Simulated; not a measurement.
Ionisation ladder of berkelium, from Bk LXXXIX to Bk XCVII. Each ion is in the ground configuration listed by NIST, and IE = E(next ion) - E(this ion), with E = 0 for the bare nucleus. Calculated with a radial shooting solver on a logarithmic mesh with Libxc functionals: Dirac Kohn-Sham, PBE, spin-unpolarised, spherical densities, point nucleus; open shells are shared between the two j in proportion to 2j + 1.

species    configuration  E (hartree)  IE, Delta-SCF (eV)  -e(HOMO) (eV)   HOMO  <r> HOMO (bohr)  IE, NIST (eV)    kind  error (eV)
Bk LXXXIX   [He] 2s2 2p5  -19519.0568               30680          28693  2p3/2           0.0514          28800  theory     +1880.5
Bk XC       [He] 2s2 2p4  -18391.5700               31174          29167  2p3/2           0.0511          29300  theory     +1874.1
Bk XCI      [He] 2s2 2p3  -17245.9419               31669          29642  2p3/2           0.0509          29800  theory     +1869.0
Bk XCII     [He] 2s2 2p2  -16082.1263               32164          30119  2p3/2           0.0506          35500  theory     -3335.6
Bk XCIII    [He] 2s2 2p1  -14900.1076               32659          30595  2p3/2           0.0504          36200  theory     -3541.2
Bk XCIV         [He] 2s2  -13699.9172               37172          36948  2s1/2           0.0501          37000  theory      +172.4
Bk XCV          [He] 2s1  -12333.8575               37612          37395  2s1/2           0.0500          37458  theory      +154.5
Bk XCVI             [He]  -10951.6381              148128         147188  1s1/2           0.0125         146917  theory     +1211.1
Bk XCVII             1s1   -5508.0322              149881         149053  1s1/2           0.0125         149398  theory      +483.2

Reference values: NIST Atomic Spectra Database (exp. = measured, semi-emp. = semi-empirical, theory = theoretical value adopted there). Errors are taken from the NIST values before rounding. The ionisation energy per charge of the ion left behind rises most, in proportion, at Bk XCVI ([He]), from 395.92 to 1543.0 eV. Spin polarisation and multiplet splitting are left out, so open shells lie too high by an amount that depends on their filling. Sharing an open shell by 2j + 1 raises it above the true ground level by a part of the spin-orbit splitting, which enters the differences from NIST. Nuclear size, the Breit interaction and QED, all absent here, shift the 1s and 2s values of heavy ions.

Beside tabulated values, note that spin-unpolarised runs miss the spin-polarisation part of the exchange energy of open shells.

Run times: 9 timed runs behind this took 0.01 to 0.04 s of wall time each (median 0.03 s), on one thread (processor not recorded).
